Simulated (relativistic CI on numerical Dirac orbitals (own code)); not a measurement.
What each ingredient does to the levels of Mc LI

Base calculation: Dirac-Coulomb-Breit CI, KLI orbitals optimised for each configuration, model QED, unscaled Slater integrals.

Configuration list (outside the closed core [Kr] 4d10): 4f¹⁴5s²5p³, 4f¹⁴5s²5p²5d, 4f¹⁴5s5p⁴, 4f¹⁴5s²5p5d², 4f¹⁴5p⁵, 4f¹⁴5s²5p²5f, 4f¹⁴5s5p³5d, 4f¹⁴5s²5p²5g, 4f¹⁴5s²5p5f², 4f¹⁴5s5p³5f, 4f¹⁴5p³5d², 4f¹²5s²5p⁵, 4f¹⁴5s²5p5d5f, 4f¹⁴5s5p³5g, 4f¹⁴5s²5p²6s, 4f¹⁴5s²5p5g². Levels of other configurations are missing.

The lowest level and the first level of each name with at least 55 % of one term (blank where a level has no safe partner in the second run):

```
              Level  Base (eV)  Shift (eV)
  4f¹⁴5s²5p³ ²P°3/2      0.000       0.000
  4f¹⁴5s²5p³ ⁴S°3/2    316.799      -0.046
  4f¹⁴5s²5p³ ²D°5/2    321.322      -0.046
  4f¹⁴5s²5p³ ²P°1/2    328.066      -0.046
    4f¹⁴5s5p⁴ ⁴P5/2    438.120      -0.205
    4f¹⁴5s5p⁴ ²S1/2    453.321      -0.207
 4f¹⁴5s²5p²5d ⁴D1/2    497.407      -0.251
 4f¹⁴5s²5p²5d ²G7/2    501.542      -0.252
 4f¹⁴5s²5p²5d ²G9/2    553.306      -0.250
 4f¹⁴5s²5p²5d ²F7/2    568.253      -0.250
    4f¹⁴5s5p⁴ ⁴P3/2    758.413      -0.165
    4f¹⁴5s5p⁴ ²D5/2    767.641      -0.167
4f¹⁴5s²5p²5f ²G°7/2    776.265      -0.422
```

At this charge energies of transitions that change n are usually good to better than 1 %, and those within a shell (Δn = 0) to a few per cent.

(1) One thing was changed in a second run, which moved the levels as shown. Which?
A. one mean potential for all configurations
B. configuration mixing switched off
C. Breit term removed
D. QED terms removed

## Answers

(1) A. One mean potential for all configurations. One potential for all configurations removes the relaxation of the orbitals, which moves whole configurations and changes the integrals a little.

LS names give the leading component of a level, which can be under half, so a name can repeat, a term be missing and a line seem to break the LS rules.

Of two timed runs behind this, the shorter took 0.72 s of wall time and the longer 1.5 s, on one thread (processor not recorded).
